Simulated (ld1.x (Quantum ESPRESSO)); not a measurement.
Cutoff test, molybdenum, RRKJ

molybdenum, norm-conserving RRKJ (Kleinman–Bylander form), made with ld1.x (Quantum ESPRESSO) 7.5 (LDA (PZ), scalar-relativistic). Core [Ar] 3d10, reference 4s2 4p6 4d6 5s0 5p0. Waves: 4s (bound): rc 1.75 bohr; 4p (bound): rc 1.60 bohr; 4d (bound): rc 2.05 bohr. Local part: the d channel. Core correction: none.

The pseudo-atom Hamiltonian at the reference potential is diagonalised in spherical Bessel functions j_l(qr) that vanish at 20 bohr, with q² up to the cutoff. All-electron valence levels (Ry): 4s -4.5809, 5s -0.2734, 4p -2.6891, 5p -0.0636, 4d -0.1851.

How do the lowest levels (Ry) of each channel move with the cutoff, and are there ghosts?

```json
{"cutoff (Ry)": "8", "s #1": "-4.4795", "s #2": "-0.2781", "s #3": "0.0095", "p #1": "-2.0747", "p #2": "-0.0386", "d #1": "0.0295", "f #1": "0.1046", "Σ f·Δε (mRy)": "5176.6"}
{"cutoff (Ry)": "15", "s #1": "-4.4981", "s #2": "-0.2889", "s #3": "0.0081", "p #1": "-2.6292", "p #2": "-0.0601", "d #1": "-0.0556", "f #1": "0.1046", "Σ f·Δε (mRy)": "1301.5"}
{"cutoff (Ry)": "30", "s #1": "-4.5759", "s #2": "-0.2895", "s #3": "0.0080", "p #1": "-2.6715", "p #2": "-0.0627", "d #1": "-0.1769", "f #1": "0.1046", "Σ f·Δε (mRy)": "164.5"}
{"cutoff (Ry)": "45", "s #1": "-4.5806", "s #2": "-0.2896", "s #3": "0.0080", "p #1": "-2.6863", "p #2": "-0.0631", "d #1": "-0.1850", "f #1": "0.1046", "Σ f·Δε (mRy)": "18.1"}
{"cutoff (Ry)": "70", "s #1": "-4.5809", "s #2": "-0.2896", "s #3": "0.0080", "p #1": "-2.6889", "p #2": "-0.0632", "d #1": "-0.1850", "f #1": "0.1046", "Σ f·Δε (mRy)": "1.2"}
{"cutoff (Ry)": "100", "s #1": "-4.5809", "s #2": "-0.2896", "s #3": "0.0080", "p #1": "-2.6891", "p #2": "-0.0632", "d #1": "-0.1851", "f #1": "0.1046", "Σ f·Δε (mRy)": "0.2"}
{"cutoff (Ry)": "400", "s #1": "-4.5809", "s #2": "-0.2896", "s #3": "0.0080", "p #1": "-2.6891", "p #2": "-0.0632", "d #1": "-0.1851", "f #1": "0.1046", "Σ f·Δε (mRy)": "0.0"}
```

Result: no extra level below or beside the all-electron valence levels (s, p, d, f tested); 10 mRy is reached at 50 Ry and 1 mRy at 80 Ry.

Its largest configuration-test error is +650 meV.

Time and hardware: the calculation behind this took 1.7 s on one thread (processor not recorded).
